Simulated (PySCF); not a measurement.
A species of formula C4H12BN has this rotational fingerprint, computed with PySCF 2.14.0, PBE0-D3(BJ)/def2-SVP geometry optimisation, gas phase:

- Rotational constants: A = 4188, B = 3018, C = 1835 MHz
- Dipole components: |μa| = 1.31 D, |μb| = 0.00 D, |μc| = 0.00 D
- Inertial defect: -12.66 u·Å²
- κ: 0.01

Task: Which candidate fits, each taken in the one conformer that was computed?
A. BMe2(NMe2), `CB(C)N(C)C`
B. `CC(C)(C)BN`
C. `[CH3:1][NH:2][BH:3][CH:4]([CH3:5])[CH3:6]` with C1–N2–B3–C4 180°, N2–B3–C4–C5 1°
D. `[CH3:1][B:2]([NH2:3])[CH:4]([CH3:5])[CH3:6]` with C1–B2–C4–C5 -63°
E. `[BH3-:1][N@@H+:2]([CH3:3])[CH:4]1[CH2:5][CH2:6]1` with B1–N2–C4–C5 157°

Result: A. It is CB(C)N(C)C, an asymmetric top. The candidates at the same level (rigid rotor, commonest isotopes):

| SMILES | A (MHz) | B (MHz) | C (MHz) | μa (D) | μb (D) | μc (D) | Δ (u·Å²) | point group | rotor |
| --- | --- | --- | --- | --- | --- | --- | --- | --- | --- |
| CB(C)N(C)C | 4188 | 3018 | 1835 | 1.31 | 0.00 | 0.00 | -12.66 | near C2v | asymmetric top |
| [BH3-][N@@H+](C)C1CC1 | 5728 | 2694 | 2044 | 3.39 | 4.15 | 0.91 | -28.63 | C1 | asymmetric top |
| CC(C)(C)BN | 4387 | 2496 | 2439 | 1.55 | 0.97 | 0.00 | -110.41 | Cs | near-prolate asymmetric top |
| CNBC(C)C | 6722 | 1779 | 1523 | 1.20 | 1.11 | 0.48 | -27.47 | C1 | near-prolate asymmetric top |
| CB(N)C(C)C | 4167 | 2307 | 2211 | 1.20 | 1.08 | 0.11 | -111.78 | near Cs | near-prolate asymmetric top |

`CNBC(C)C` has A 61 % too high; `CC(C)(C)BN` has C 33 % too high; `[BH3-][N@@H+](C)C1CC1` has A 37 % too high; `CB(N)C(C)C` has B 24 % too low. No structure here is proved a minimum.

Run times: 5 timed runs behind this (PBE0-D3(BJ)/def2-SVP geometry optimisation; inputs of 18 atoms) needed 25 to 68 s of wall time each (median 33 s), on one thread of Arm Neoverse V1 (where recorded). Some hosts were shared, so the times are rough.
